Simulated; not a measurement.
A short molecular-dynamics run on C$_{4}$H$_{6}$F$_{2}$O, SMILES `F[C@@H]1CCO[C@H]1F`.

```yaml
crystal:
  periodic: [false, false, false]
  atoms:
    - {symbol: F, position_ang: [0.447917, -1.698783, 1.010070]}
    - {symbol: C, position_ang: [0.314873, -0.322250, 0.971256]}
    - {symbol: C, position_ang: [-1.008570, 0.061193, 0.347257]}
    - {symbol: C, position_ang: [-0.712748, -0.029638, -1.147765]}
    - {symbol: O, position_ang: [0.714270, 0.042025, -1.276500]}
    - {symbol: C, position_ang: [1.295296, 0.222140, -0.053807]}
    - {symbol: F, position_ang: [1.463446, 1.575008, 0.214404]}
    - {symbol: H, position_ang: [0.484684, 0.068249, 1.975000]}
    - {symbol: H, position_ang: [-1.256553, 1.082725, 0.640047]}
    - {symbol: H, position_ang: [-1.809975, -0.601574, 0.672025]}
    - {symbol: H, position_ang: [-1.162315, 0.786034, -1.716727]}
    - {symbol: H, position_ang: [-1.033623, -0.980256, -1.578559]}
    - {symbol: H, position_ang: [2.283800, -0.239571, -0.041799]}
basis:
  gaussian: {orbitals: def2-SVP}
hamiltonian: {xc: {name: r2SCAN}, dispersion: rvv10}
md: {timestep: 0.5 fs, n_steps: 20, ensemble: nvt_nose_hoover, temperature: 300, initial_velocities: maxwell_boltzmann, seed: 524}
```

```sh
$ dft run in.yaml --threads 4 --pin off --events-out ev --progress --plain --max-ram 11315MiB
```

| step | time (fs) | potential energy (eV) | kinetic (eV) | T (K) | conserved (eV) |
| --- | --- | --- | --- | --- | --- |
| 0 | 0.0 | -11709.3310 | 0.4266 | 300 | -11708.9044 |
| 1 | 0.5 | -11709.3158 | 0.4116 | 289 | -11708.9042 |
| 2 | 1.0 | -11709.2930 | 0.3891 | 274 | -11708.9039 |
| 3 | 1.5 | -11709.2678 | 0.3643 | 256 | -11708.9036 |
| 4 | 2.0 | -11709.2450 | 0.3416 | 240 | -11708.9034 |
| 5 | 2.5 | -11709.2267 | 0.3233 | 227 | -11708.9035 |
| 6 | 3.0 | -11709.2122 | 0.3086 | 217 | -11708.9037 |
| 7 | 3.5 | -11709.1983 | 0.2944 | 207 | -11708.9039 |
| 8 | 4.0 | -11709.1812 | 0.2772 | 195 | -11708.9041 |
| 9 | 4.5 | -11709.1587 | 0.2548 | 179 | -11708.9041 |
| 10 | 5.0 | -11709.1310 | 0.2272 | 160 | -11708.9039 |
| 11 | 5.5 | -11709.1006 | 0.1971 | 139 | -11708.9036 |
| 12 | 6.0 | -11709.0716 | 0.1685 | 118 | -11708.9033 |
| 13 | 6.5 | -11709.0484 | 0.1454 | 102 | -11708.9031 |
| 14 | 7.0 | -11709.0343 | 0.1315 | 92 | -11708.9030 |
| 15 | 7.5 | -11709.0311 | 0.1283 | 90 | -11708.9030 |
| 16 | 8.0 | -11709.0387 | 0.1358 | 96 | -11708.9032 |
| 17 | 8.5 | -11709.0549 | 0.1519 | 107 | -11708.9034 |
| 18 | 9.0 | -11709.0763 | 0.1731 | 122 | -11708.9036 |
| 19 | 9.5 | -11709.0989 | 0.1954 | 137 | -11708.9039 |
| 20 | 10.0 | -11709.1185 | 0.2150 | 151 | -11708.9041 |

Velocities are drawn at the set temperature; a run this short doesn't reach equilibrium.

Frames (Å, forces in eV/Å):

```xyz
13
time=0.0 fs
F     0.448   -1.699    1.010   -0.014   -0.150   -0.095
C     0.315   -0.322    0.971   -0.012   -0.177   -0.132
C    -1.009    0.061    0.347    0.171    0.027   -0.090
C    -0.713   -0.030   -1.148    0.119   -0.009    0.109
O     0.714    0.042   -1.276    0.065   -0.080   -0.126
C     1.295    0.222   -0.054   -0.067    0.180    0.021
F     1.463    1.575    0.214   -0.055    0.185    0.065
H     0.485    0.068    1.975    0.063    0.177    0.350
H    -1.257    1.083    0.640   -0.055    0.319    0.089
H    -1.810   -0.602    0.672   -0.246   -0.206    0.131
H    -1.162    0.786   -1.717   -0.174    0.237   -0.197
H    -1.034   -0.980   -1.579   -0.127   -0.302   -0.146
H     2.284   -0.240   -0.042    0.333   -0.202    0.022
13
time=0.5 fs
F     0.447   -1.698    1.013   -0.024   -0.235   -0.086
C     0.313   -0.325    0.972    0.111   -0.024   -0.182
C    -1.006    0.061    0.346    0.340   -0.245   -0.159
C    -0.712   -0.027   -1.146    0.197   -0.119    0.121
O     0.715    0.043   -1.281    0.056   -0.074    0.028
C     1.296    0.220   -0.055   -0.014    0.256    0.042
F     1.462    1.575    0.214   -0.089    0.164    0.069
H     0.473    0.069    1.977    0.108    0.160    0.314
H    -1.259    1.070    0.636   -0.111    0.689    0.199
H    -1.797   -0.600    0.682   -0.424   -0.349    0.128
H    -1.166    0.785   -1.704   -0.227    0.424   -0.330
H    -1.030   -0.971   -1.585   -0.175   -0.409   -0.156
H     2.292   -0.230   -0.044    0.251   -0.238    0.012
13
time=1.0 fs
F     0.445   -1.698    1.015   -0.033   -0.319   -0.078
C     0.311   -0.328    0.973    0.239    0.140   -0.196
C    -1.004    0.060    0.346    0.464   -0.504   -0.204
C    -0.711   -0.025   -1.143    0.247   -0.229    0.091
O     0.717    0.045   -1.285    0.045   -0.067    0.180
C     1.297    0.218   -0.057    0.068    0.320    0.063
F     1.461    1.575    0.214   -0.122    0.142    0.071
H     0.461    0.071    1.980    0.148    0.130    0.247
H    -1.261    1.060    0.633   -0.160    1.014    0.297
H    -1.785   -0.600    0.692   -0.564   -0.461    0.115
H    -1.171    0.784   -1.691   -0.263    0.574   -0.437
H    -1.028   -0.964   -1.592   -0.212   -0.479   -0.152
H     2.300   -0.221   -0.046    0.142   -0.260    0.002
13
time=1.5 fs
F     0.444   -1.698    1.018   -0.041   -0.402   -0.069
C     0.310   -0.331    0.974    0.369    0.313   -0.181
C    -1.002    0.059    0.345    0.518   -0.717   -0.205
C    -0.711   -0.023   -1.141    0.259   -0.326    0.004
O     0.718    0.046   -1.289    0.031   -0.061    0.329
C     1.298    0.216   -0.059    0.172    0.375    0.083
F     1.460    1.575    0.214   -0.152    0.117    0.073
H     0.450    0.073    1.984    0.184    0.090    0.157
H    -1.264    1.052    0.631   -0.192    1.250    0.372
H    -1.775   -0.601    0.702   -0.655   -0.530    0.083
H    -1.176    0.785   -1.680   -0.271    0.671   -0.507
H    -1.025   -0.957   -1.599   -0.235   -0.507   -0.130
H     2.309   -0.212   -0.048    0.013   -0.273   -0.007
13
time=2.0 fs
F     0.443   -1.697    1.021   -0.048   -0.483   -0.061
C     0.308   -0.333    0.975    0.498    0.487   -0.145
C    -1.000    0.059    0.344    0.485   -0.856   -0.148
C    -0.710   -0.021   -1.139    0.228   -0.402   -0.145
O     0.719    0.047   -1.293    0.014   -0.055    0.473
C     1.299    0.215   -0.060    0.286    0.424    0.102
F     1.458    1.575    0.213   -0.180    0.091    0.073
H     0.439    0.075    1.987    0.217    0.042    0.050
H    -1.267    1.046    0.629   -0.197    1.364    0.413
H    -1.766   -0.603    0.713   -0.689   -0.547    0.029
H    -1.182    0.788   -1.670   -0.247    0.702   -0.536
H    -1.023   -0.951   -1.607   -0.243   -0.491   -0.091
H     2.318   -0.204   -0.050   -0.125   -0.279   -0.016
13
time=2.5 fs
F     0.442   -1.697    1.023   -0.053   -0.560   -0.053
C     0.306   -0.336    0.976    0.624    0.658   -0.097
C    -0.997    0.058    0.343    0.362   -0.902   -0.028
C    -0.709   -0.019   -1.136    0.153   -0.446   -0.353
O     0.720    0.049   -1.297   -0.007   -0.050    0.612
C     1.300    0.213   -0.062    0.398    0.472    0.121
F     1.457    1.575    0.213   -0.205    0.064    0.073
H     0.428    0.077    1.991    0.249   -0.008   -0.061
H    -1.270    1.044    0.628   -0.169    1.337    0.416
H    -1.759   -0.606    0.723   -0.668   -0.513   -0.048
H    -1.188    0.792   -1.661   -0.188    0.666   -0.523
H    -1.022   -0.947   -1.614   -0.237   -0.434   -0.035
H     2.327   -0.197   -0.053   -0.260   -0.282   -0.024
13
time=3.0 fs
F     0.440   -1.697    1.026   -0.057   -0.634   -0.046
C     0.305   -0.339    0.977    0.744    0.818   -0.047
C    -0.995    0.056    0.342    0.156   -0.854    0.150
C    -0.708   -0.017   -1.134    0.040   -0.459   -0.610
O     0.722    0.050   -1.301   -0.031   -0.048    0.745
C     1.301    0.211   -0.063    0.497    0.519    0.138
F     1.456    1.575    0.213   -0.225    0.036    0.072
H     0.418    0.080    1.995    0.281   -0.057   -0.168
H    -1.274    1.045    0.629   -0.107    1.176    0.381
H    -1.753   -0.610    0.734   -0.598   -0.432   -0.145
H    -1.195    0.798   -1.654   -0.097    0.568   -0.474
H    -1.022   -0.944   -1.622   -0.221   -0.346    0.035
H     2.335   -0.190   -0.055   -0.382   -0.286   -0.031
13
time=3.5 fs
F     0.439   -1.697    1.029   -0.058   -0.703   -0.039
C     0.304   -0.341    0.977    0.857    0.964   -0.005
C    -0.992    0.055    0.341   -0.113   -0.726    0.371
C    -0.708   -0.016   -1.132   -0.099   -0.440   -0.898
O     0.723    0.051   -1.305   -0.057   -0.048    0.871
C     1.302    0.210   -0.065    0.573    0.567    0.154
F     1.454    1.575    0.212   -0.240    0.007    0.071
H     0.409    0.082    1.999    0.311   -0.102   -0.262
H    -1.279    1.050    0.630   -0.019    0.906    0.316
H    -1.749   -0.616    0.744   -0.494   -0.317   -0.257
H    -1.202    0.806   -1.647    0.017    0.421   -0.398
H    -1.021   -0.941   -1.630   -0.196   -0.237    0.113
H     2.342   -0.184   -0.057   -0.483   -0.292   -0.036
13
time=4.0 fs
F     0.438   -1.697    1.031   -0.056   -0.765   -0.032
C     0.302   -0.343    0.978    0.961    1.089    0.023
C    -0.990    0.054    0.340   -0.416   -0.544    0.614
C    -0.707   -0.014   -1.130   -0.251   -0.398   -1.195
O     0.724    0.053   -1.309   -0.086   -0.051    0.989
C     1.304    0.208   -0.066    0.618    0.618    0.167
F     1.453    1.576    0.212   -0.251   -0.021    0.069
H     0.401    0.084    2.001    0.342   -0.138   -0.337
H    -1.283    1.056    0.632    0.087    0.566    0.231
H    -1.746   -0.622    0.754   -0.369   -0.180   -0.376
H    -1.209    0.814   -1.642    0.145    0.245   -0.307
H    -1.022   -0.939   -1.637   -0.167   -0.119    0.193
H     2.348   -0.179   -0.060   -0.556   -0.302   -0.039
13
time=4.5 fs
F     0.436   -1.697    1.034   -0.052   -0.820   -0.027
C     0.301   -0.345    0.979    1.054    1.191    0.030
C    -0.987    0.052    0.339   -0.727   -0.337    0.857
C    -0.706   -0.012   -1.129   -0.401   -0.338   -1.479
O     0.725    0.054   -1.313   -0.116   -0.057    1.098
C     1.305    0.207   -0.068    0.626    0.670    0.179
F     1.451    1.576    0.212   -0.257   -0.049    0.068
H     0.393    0.085    2.003    0.372   -0.164   -0.387
H    -1.287    1.063    0.635    0.198    0.200    0.138
H    -1.744   -0.629    0.762   -0.239   -0.036   -0.493
H    -1.216    0.823   -1.637    0.275    0.058   -0.213
H    -1.023   -0.938   -1.644   -0.136   -0.002    0.271
H     2.353   -0.175   -0.062   -0.597   -0.316   -0.041
13
time=5.0 fs
F     0.435   -1.697    1.037   -0.047   -0.867   -0.022
C     0.301   -0.347    0.980    1.135    1.266    0.013
C    -0.985    0.050    0.339   -1.017   -0.128    1.078
C    -0.705   -0.011   -1.127   -0.537   -0.267   -1.732
O     0.727    0.055   -1.316   -0.147   -0.065    1.198
C     1.307    0.206   -0.069    0.595    0.723    0.188
F     1.450    1.576    0.212   -0.257   -0.075    0.066
H     0.387    0.086    2.005    0.402   -0.178   -0.408
H    -1.291    1.071    0.638    0.304   -0.155    0.047
H    -1.742   -0.636    0.770   -0.116    0.103   -0.600
H    -1.222    0.832   -1.633    0.397   -0.124   -0.125
H    -1.024   -0.936   -1.651   -0.107    0.102    0.339
H     2.356   -0.171   -0.065   -0.603   -0.335   -0.041
13
time=5.5 fs
F     0.434   -1.698    1.039   -0.039   -0.904   -0.018
C     0.300   -0.348    0.981    1.203    1.314   -0.030
C    -0.983    0.049    0.339   -1.268    0.063    1.260
C    -0.705   -0.009   -1.126   -0.649   -0.193   -1.937
O     0.728    0.057   -1.319   -0.179   -0.076    1.288
C     1.309    0.205   -0.071    0.522    0.776    0.194
F     1.448    1.576    0.212   -0.252   -0.100    0.064
H     0.381    0.087    2.005    0.431   -0.179   -0.400
H    -1.294    1.079    0.641    0.395   -0.471   -0.034
H    -1.741   -0.642    0.776   -0.011    0.224   -0.690
H    -1.227    0.841   -1.629    0.502   -0.285   -0.051
H    -1.025   -0.934   -1.656   -0.082    0.187    0.394
H     2.358   -0.168   -0.068   -0.574   -0.357   -0.040
13
time=6.0 fs
F     0.433   -1.698    1.042   -0.029   -0.931   -0.016
C     0.300   -0.349    0.981    1.257    1.333   -0.100
C    -0.981    0.047    0.339   -1.464    0.226    1.392
C    -0.704   -0.008   -1.126   -0.730   -0.119   -2.084
O     0.729    0.058   -1.322   -0.210   -0.089    1.368
C     1.310    0.204   -0.072    0.411    0.828    0.197
F     1.447    1.576    0.211   -0.241   -0.123    0.063
H     0.376    0.087    2.004    0.458   -0.167   -0.362
H    -1.295    1.085    0.644    0.466   -0.730   -0.100
H    -1.740   -0.648    0.780    0.070    0.323   -0.758
H    -1.230    0.849   -1.625    0.585   -0.416    0.005
H    -1.027   -0.932   -1.661   -0.063    0.247    0.431
H     2.359   -0.166   -0.070   -0.511   -0.382   -0.037
13
time=6.5 fs
F     0.431   -1.699    1.044   -0.018   -0.947   -0.014
C     0.300   -0.350    0.982    1.298    1.324   -0.195
C    -0.979    0.045    0.339   -1.597    0.354    1.467
C    -0.704   -0.006   -1.125   -0.774   -0.049   -2.165
O     0.730    0.059   -1.325   -0.240   -0.104    1.437
C     1.312    0.204   -0.073    0.265    0.876    0.197
F     1.445    1.576    0.211   -0.226   -0.144    0.062
H     0.373    0.087    2.002    0.484   -0.142   -0.297
H    -1.296    1.090    0.646    0.514   -0.921   -0.148
H    -1.739   -0.653    0.783    0.122    0.392   -0.801
H    -1.233    0.856   -1.622    0.642   -0.509    0.039
H    -1.028   -0.929   -1.665   -0.051    0.277    0.449
H     2.358   -0.165   -0.073   -0.419   -0.409   -0.032
13
time=7.0 fs
F     0.430   -1.699    1.047   -0.006   -0.951   -0.014
C     0.300   -0.351    0.983    1.324    1.288   -0.310
C    -0.978    0.044    0.339   -1.661    0.447    1.482
C    -0.704   -0.005   -1.126   -0.780    0.015   -2.176
O     0.731    0.060   -1.328   -0.269   -0.120    1.496
C     1.314    0.203   -0.075    0.091    0.919    0.194
F     1.444    1.576    0.211   -0.206   -0.162    0.061
H     0.370    0.087    2.000    0.508   -0.106   -0.210
H    -1.296    1.093    0.649    0.536   -1.039   -0.178
H    -1.737   -0.658    0.783    0.143    0.429   -0.816
H    -1.234    0.861   -1.618    0.671   -0.561    0.050
H    -1.030   -0.925   -1.667   -0.047    0.276    0.446
H     2.356   -0.165   -0.076   -0.304   -0.435   -0.026
13
time=7.5 fs
F     0.429   -1.700    1.050    0.008   -0.942   -0.016
C     0.301   -0.351    0.984    1.336    1.227   -0.439
C    -0.977    0.042    0.340   -1.656    0.502    1.435
C    -0.704   -0.004   -1.126   -0.747    0.069   -2.118
O     0.732    0.062   -1.330   -0.296   -0.138    1.543
C     1.316    0.203   -0.076   -0.100    0.953    0.189
F     1.442    1.576    0.211   -0.181   -0.179    0.060
H     0.369    0.086    1.997    0.528   -0.061   -0.106
H    -1.294    1.093    0.651    0.533   -1.082   -0.187
H    -1.735   -0.661    0.782    0.132    0.433   -0.804
H    -1.233    0.866   -1.614    0.669   -0.570    0.039
H    -1.032   -0.921   -1.669   -0.050    0.245    0.422
H     2.354   -0.166   -0.079   -0.175   -0.458   -0.019
13
time=8.0 fs
F     0.427   -1.701    1.052    0.023   -0.921   -0.019
C     0.302   -0.351    0.984    1.334    1.145   -0.575
C    -0.976    0.041    0.341   -1.582    0.521    1.329
C    -0.704   -0.002   -1.128   -0.676    0.112   -1.993
O     0.733    0.063   -1.332   -0.321   -0.157    1.580
C     1.318    0.203   -0.077   -0.298    0.976    0.180
F     1.440    1.576    0.211   -0.153   -0.193    0.060
H     0.369    0.085    1.993    0.545   -0.012    0.007
H    -1.291    1.090    0.652    0.503   -1.050   -0.177
H    -1.732   -0.663    0.779    0.089    0.403   -0.765
H    -1.231    0.869   -1.610    0.639   -0.534    0.005
H    -1.034   -0.916   -1.669   -0.062    0.185    0.379
H     2.351   -0.168   -0.082   -0.043   -0.475   -0.010
13
time=8.5 fs
F     0.426   -1.702    1.055    0.040   -0.888   -0.024
C     0.303   -0.351    0.985    1.319    1.046   -0.707
C    -0.976    0.040    0.342   -1.443    0.500    1.167
C    -0.704   -0.001   -1.129   -0.569    0.140   -1.807
O     0.734    0.064   -1.334   -0.344   -0.176    1.605
C     1.320    0.203   -0.078   -0.488    0.983    0.169
F     1.439    1.576    0.211   -0.121   -0.205    0.059
H     0.370    0.084    1.990    0.557    0.039    0.120
H    -1.287    1.085    0.653    0.449   -0.943   -0.147
H    -1.730   -0.665    0.774    0.017    0.342   -0.701
H    -1.227    0.871   -1.606    0.580   -0.456   -0.050
H    -1.036   -0.911   -1.669   -0.079    0.100    0.317
H     2.348   -0.171   -0.086    0.081   -0.482   -0.001
13
time=9.0 fs
F     0.425   -1.703    1.058    0.058   -0.844   -0.031
C     0.304   -0.351    0.985    1.290    0.934   -0.825
C    -0.976    0.039    0.344   -1.243    0.440    0.955
C    -0.705    0.001   -1.131   -0.430    0.151   -1.568
O     0.735    0.065   -1.336   -0.366   -0.196    1.618
C     1.322    0.203   -0.079   -0.656    0.972    0.156
F     1.437    1.576    0.210   -0.086   -0.215    0.058
H     0.373    0.083    1.987    0.565    0.086    0.221
H    -1.282    1.078    0.654    0.370   -0.764   -0.097
H    -1.727   -0.665    0.767   -0.080    0.252   -0.614
H    -1.222    0.872   -1.602    0.495   -0.337   -0.123
H    -1.039   -0.905   -1.667   -0.102   -0.004    0.242
H     2.345   -0.175   -0.089    0.184   -0.475    0.009
13
time=9.5 fs
F     0.423   -1.704    1.060    0.078   -0.788   -0.040
C     0.306   -0.350    0.985    1.250    0.816   -0.917
C    -0.976    0.037    0.346   -0.994    0.338    0.701
C    -0.705    0.002   -1.133   -0.265    0.142   -1.290
O     0.736    0.066   -1.337   -0.386   -0.217    1.621
C     1.323    0.204   -0.080   -0.790    0.938    0.141
F     1.435    1.576    0.210   -0.049   -0.222    0.058
H     0.377    0.083    1.985    0.566    0.125    0.300
H    -1.276    1.069    0.654    0.270   -0.516   -0.030
H    -1.725   -0.665    0.759   -0.197    0.139   -0.511
H    -1.215    0.872   -1.598    0.388   -0.185   -0.211
H    -1.041   -0.900   -1.666   -0.128   -0.119    0.157
H     2.342   -0.181   -0.092    0.255   -0.452    0.021
13
time=10.0 fs
F     0.422   -1.706    1.063    0.100   -0.723   -0.052
C     0.307   -0.350    0.985    1.200    0.696   -0.974
C    -0.977    0.036    0.348   -0.708    0.198    0.418
C    -0.706    0.004   -1.136   -0.085    0.112   -0.986
O     0.737    0.067   -1.338   -0.405   -0.239    1.612
C     1.325    0.204   -0.082   -0.883    0.880    0.125
F     1.433    1.576    0.210   -0.010   -0.227    0.057
H     0.382    0.082    1.983    0.561    0.152    0.348
H    -1.269    1.059    0.655    0.152   -0.209    0.054
H    -1.723   -0.664    0.749   -0.324    0.013   -0.396
H    -1.208    0.871   -1.595    0.266   -0.008   -0.308
H    -1.044   -0.895   -1.663   -0.153   -0.235    0.070
H     2.341   -0.187   -0.095    0.289   -0.410    0.033
```

Run time 32 s (4 threads of an AMD EPYC 9R45 on a shared host); peak host memory 0.55 GiB.
